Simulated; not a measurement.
Dispersion coefficients C6 (hartree bohr^6) between ground-configuration atoms and ions, from the Casimir-Polder integral (3/pi) of alpha_A(iw) alpha_B(iw). Method: scalar-relativistic Kohn-Sham, LDA (Slater exchange, Perdew-Wang correlation), spin-polarised, spherical densities, finite nucleus; open shells are filled with parallel spins first; Fermi nuclear charge, rms radius of each element as measured or else 0.836 A^(1/3) + 0.57 fm; computed with a radial shooting solver on a logarithmic mesh with Libxc functionals. Response by self-consistent Sternheimer equations with the Hartree and adiabatic LDA kernel, the relativistic mass of each level held fixed and spin-orbit coupling left out. For heavy and open-shell atoms this level of theory can miss by tens of per cent.

C6,Ni,Cu+,Zn2+,Ga3+,Ge4+,As5+,Se6+,Br7+,Kr8+
Ni,343.8,,,,,,,,
Cu+,89.73,27.94,,,,,,,
Zn2+,41.31,14.51,8.118,,,,,,
Ga3+,22.99,8.731,5.125,3.351,,,,,
Ge4+,14.38,5.756,3.494,2.344,1.672,,,,
As5+,9.719,4.039,2.512,1.718,1.246,0.9400,,,
Se6+,6.938,2.964,1.877,1.304,0.9576,0.7304,0.5727,,
Br7+,5.155,2.250,1.445,1.016,0.7542,0.5805,0.4587,0.3699,
Kr8+,3.949,1.752,1.139,0.8090,0.6056,0.4697,0.3737,0.3032,0.2498

Static polarisabilities (bohr^3): Ni ([Ar] 3d8 4s2) 43.91, Cu+ ([Ar] 3d10) 8.170, Zn2+ ([Ar] 3d10) 2.999, Ga3+ ([Ar] 3d10) 1.491, Ge4+ ([Ar] 3d10) 0.8723, As5+ ([Ar] 3d10) 0.5642, Se6+ ([Ar] 3d10) 0.3903, Br7+ ([Ar] 3d10) 0.2834, Kr8+ ([Ar] 3d10) 0.2132. The combination rule 2 Ca Cb / ((alpha_b/alpha_a) Ca + (alpha_a/alpha_b) Cb) gives 1.679 for As5+-Ga3+, against 1.718 from the integral.

Cost: 9 timed runs behind this needed 0.66 to 0.98 s of wall time each (median 0.69 s), on one thread (processor not recorded).
